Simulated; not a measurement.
The gradient vanishes at this geometry of [GeO2H]− (point group C2v).

```xyz
4

Ge     0.0383     0.0000    -0.0596
H     -0.8254     0.0004     1.2867
O     -0.9212     0.0000    -1.4569
O      1.7084    -0.0004     0.2299
```
Charge -1, spin multiplicity 1.

Minimum or saddle, according to PBE/def2-TZVPD, restricted?

Minimum. Modes (cm⁻¹): 267, 408, 710, 804, 882, 1803.
